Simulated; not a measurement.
Values are calculated unless marked as measured or tabulated.
Q: The mean radii <r> (bohr) of the occupied orbitals of an atom or ion are listed with their occupations. Level of theory: Dirac Kohn-Sham, PBE, spin-unpolarised, spherical densities, finite nucleus; Fermi nuclear charge, rms radius of each element as measured or else 0.836 A^(1/3) + 0.57 fm (a radial shooting solver on a logarithmic mesh with Libxc functionals).

orbital  occ.      <r>
1s1/2       2  0.01125
2s1/2       2  0.04625
2p1/2       2  0.03662
2p3/2       4  0.04863
3s1/2       2   0.1214
3p1/2       2   0.1130
3p3/2       4   0.1344
3d3/2       4   0.1151
3d5/2       6   0.1211
4s1/2       2   0.2612
4p1/2       2   0.2575
4p3/2       4   0.2977
4d3/2       4   0.2903
4d5/2       6   0.3015
4f5/2       6   0.2826
4f7/2       8   0.2879
5s1/2       2   0.5256
5p1/2       2   0.5385
5p3/2       4   0.6208
5d3/2       4   0.6698
5d5/2       6   0.6966
6s1/2       2    1.119
6p1/2       2    1.218
6p3/2       4    1.454
5f5/2       6   0.8860
5f7/2       6   0.9087
6d3/2       1    1.993
7s1/2       2    2.742
7p1/2       2    3.263

Name the element and its charge. Open shells, if any, fill j = l - 1/2 first.

A: Z = 104, rutherfordium, charge +1: Rf+ in [Rn] 5f12 6d1 7s2 7p2. The 1s radius gives Z: for a bare nucleus <r> = (2 gamma + 1)/(2Z) with gamma = sqrt(1 - (Z/c)^2), 0.01107 bohr for Z = 104, and screening makes it slightly larger (0.01125 here). The occupations add up to 103, and the charge is Z minus that.

Timing: the calculation behind this needed 0.29 s of wall time on one thread (processor not recorded).
